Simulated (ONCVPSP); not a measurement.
**Logarithmic derivatives: samarium, ONCV**

Sm, optimised norm-conserving Vanderbilt (ONCV), made with ONCVPSP 4.0.1 (PBE, scalar-relativistic). Core [Kr] 4d10, reference 4f5 5s2 5p6 5d1 6s2. Waves: 5s+6s: rc 2.65 bohr, ncon 4, nbas 9, qcut 3.7 1/bohr, 2 projectors; 5p: rc 1.85 bohr, ncon 3, nbas 7, qcut 5.3 1/bohr, 1 projector; 5d: rc 2.75 bohr, ncon 4, nbas 9, qcut 4.7 1/bohr, 3 projectors, debl 0.5 Ha; 4f: rc 0.95 bohr, ncon 5, nbas 10, qcut 19.8 1/bohr, local. Local part: the f channel. Core correction: Teter function, fcfact 4, rcfact 1.3.

The phase is arctan(r·R′/R) of the radial function R(r), unwrapped; energies in Ha, scanned from -3 to 5 Ha. A pole is an energy at which the radial function vanishes at the test radius. The pseudo phase is shifted by a multiple of π to meet the all-electron one at the reference energy, and phase errors are pseudo minus all-electron; the curves can meet again beyond the range given. Levels narrower than the energy grid can be missing from the lists of poles. Where the grid stepped over a known ghost or core level, its pole and its step of π were put in at the level’s energy.

```csv
channel,radius (bohr),reference energy (Ha),"poles, all-electron","poles, pseudo",unbroken range about the reference energy with phases within 0.05 rad,phase error 1 Ha above the reference energy (rad)
s,2.69,-0.15,"-1.66, 1.86","-1.66, -1.24, 1.87",-1.2 to 3.5,+0.002
p,1.88,-0.96,0.27,"0.17, 3.16",below 0.8,-0.013
d,2.79,-0.10,"0.37, 3.53","0.37, 3.52",the whole range,+0.000
f,0.96,-0.29,2.37,2.52,below 4.9,+0.003
```

Note: ghosts flagged at negative energy: s at -757.7 eV, s at -33.8 eV, p at -574.7 eV, d at -106.8 eV; no localised positive-energy state flagged. A true bound ghost makes a file unfit for plane-wave use.

Phases in the f channel:

| E (Ha) | all-electron | pseudo |
| --- | --- | --- |
| -2.98 | 0.590 | 0.610 |
| -2.54 | 0.385 | 0.407 |
| -2.10 | 0.106 | 0.126 |
| -1.66 | -0.234 | -0.220 |
| -1.22 | -0.573 | -0.567 |
| -0.78 | -0.851 | -0.849 |
| -0.34 | -1.055 | -1.055 |
| 0.10 | -1.202 | -1.202 |
| 0.54 | -1.311 | -1.309 |
| 0.98 | -1.395 | -1.390 |
| 1.42 | -1.461 | -1.454 |
| 1.86 | -1.516 | -1.506 |
| 2.30 | -1.564 | -1.550 |
| 2.74 | -1.606 | -1.589 |
| 3.18 | -1.645 | -1.624 |
| 3.62 | -1.683 | -1.656 |
| 4.06 | -1.719 | -1.686 |
| 4.50 | -1.756 | -1.716 |
| 4.94 | -1.796 | -1.745 |

The ONCVPSP run behind this took 7.7 s of wall time on one thread (processor not recorded).
